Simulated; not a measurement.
Input (SVWN5/def2-TZVP):

Input:
```yaml
crystal:
  periodic: [false, false, false]
  atoms:
    - {symbol: Sn, position_ang: [-0.00000000, -0.00000000, -1.41351307]}
    - {symbol: I, position_ang: [0.00000000, 0.00000000, 1.33350289]}
basis:
  gaussian:
    orbitals: def2-TZVP
hamiltonian:
  xc: {name: SVWN5}
magnetization: {spin_polarized: true, initial_magnetization: 1}
relax: {f_tol: 0.003, max_steps: 100}
```

Output:

```
Functional definition: SVWN5
integrals: 0.03 GiB planned
755 factors; their error is unknown
mean field: 0.28 GiB planned
mean field evaluation 1: about -13912.9579 eV, gradient 8.8e0 eV
mean field evaluation 2: about -13910.9087 eV, gradient 1.9e1 eV
mean field evaluation 4: about -13913.3259 eV, gradient 3.2e0 eV
mean field evaluation 8: about -13913.3612 eV, gradient 1.8e0 eV
mean field evaluation 16: about -13913.3755 eV, gradient 2.2e-5 eV
mean field evaluation 32: about -13906.8474 eV, gradient 1.5e1 eV
mean field evaluation 64: about -13908.8792 eV, gradient 2.6e-3 eV
mean field evaluation 96: about -13913.3755 eV, gradient 8.3e-5 eV
mean field -13913.37549284 eV, -511.3071185372 hartree, gradient 8.3e-5 eV, S^2 0.751994; 6 other end points of the search recorded, 0 dependent functions left out
the calculation of the forces begins
reference -13913.37552057 eV, -511.3071195562 hartree; 24, 23 occupied and 76, 77 virtual orbitals, 755 factors
relax step   1: F+E_penalty+E_count = -13913.37549284 eV  Δ(F+E_penalty+E_count) = +0.000e0 eV  max|allowed force component| = 5.075e-1 eV/Å  Δτ_max = 0.0000 Å  (242 SCF iters, accepted)
these checks for a lower state are left out or cut short: starts, cluster_reference, orbital_swaps, neighbouring_geometries, increment
integrals: 0.03 GiB planned
755 factors; their error is unknown
mean field: 0.29 GiB planned
mean field -13913.39126056 eV, -511.3076979904 hartree, gradient 1.2e-5 eV, S^2 0.751777; 0 other end points of the search recorded, 0 dependent functions left out
the calculation of the forces begins
reference -13913.39128813 eV, -511.3076990036 hartree; 24, 23 occupied and 76, 77 virtual orbitals, 755 factors
relax step   2: F+E_penalty+E_count = -13913.39126056 eV  Δ(F+E_penalty+E_count) = -1.577e-2 eV  max|allowed force component| = 1.119e-1 eV/Å  Δτ_max = 0.0371 Å  (31 SCF iters, accepted)
these checks for a lower state are left out or cut short: starts, cluster_reference, orbital_swaps, neighbouring_geometries, increment
integrals: 0.03 GiB planned
755 factors; their error is unknown
mean field: 0.29 GiB planned
mean field -13913.39191485 eV, -511.3077220350 hartree, gradient 2.0e-5 eV, S^2 0.751813; 0 other end points of the search recorded, 0 dependent functions left out
the calculation of the forces begins
reference -13913.39194245 eV, -511.3077230492 hartree; 24, 23 occupied and 76, 77 virtual orbitals, 755 factors
relax step   3: F+E_penalty+E_count = -13913.39191485 eV  Δ(F+E_penalty+E_count) = -6.543e-4 eV  max|allowed force component| = 1.329e-2 eV/Å  Δτ_max = 0.0067 Å  (30 SCF iters, accepted)
these checks for a lower state are left out or cut short: starts, cluster_reference, orbital_swaps, neighbouring_geometries, increment
integrals: 0.03 GiB planned
755 factors; their error is unknown
mean field: 0.29 GiB planned
mean field -13913.39192441 eV, -511.3077223864 hartree, gradient 6.7e-5 eV, S^2 0.751809; 0 other end points of the search recorded, 0 dependent functions left out
the calculation of the forces begins
reference -13913.39195201 eV, -511.3077234005 hartree; 24, 23 occupied and 76, 77 virtual orbitals, 755 factors
relax step   4: F+E_penalty+E_count = -13913.39192441 eV  Δ(F+E_penalty+E_count) = -9.563e-6 eV  max|allowed force component| = 1.499e-3 eV/Å  Δτ_max = 0.0008 Å  (22 SCF iters, accepted)
integrals: 0.03 GiB planned
755 factors; their error is unknown
mean field: 0.29 GiB planned
mean field evaluation 128: about -13913.3800 eV, gradient 1.7e0 eV
mean field evaluation 160: about -13913.3159 eV, gradient 3.4e0 eV
mean field -13913.39192441 eV, -511.3077223864 hartree, gradient 6.7e-5 eV, S^2 0.751809; 5 other end points of the search recorded, 0 dependent functions left out
the calculation of the forces begins
reference -13913.39195201 eV, -511.3077234005 hartree; 24, 23 occupied and 76, 77 virtual orbitals, 755 factors
Total energy: -13913.39195201 eV, -511.3077234005 hartree
Atom 0 at    -0.000000    -0.000000    -1.382287 Å, force     0.000000     0.000000    -0.001499 eV/Å
Atom 1 at     0.000000     0.000000     1.302276 Å, force     0.000000    -0.000000     0.001499 eV/Å
Dipole moment:     0.000000     0.000000    -0.362909 e Å
```
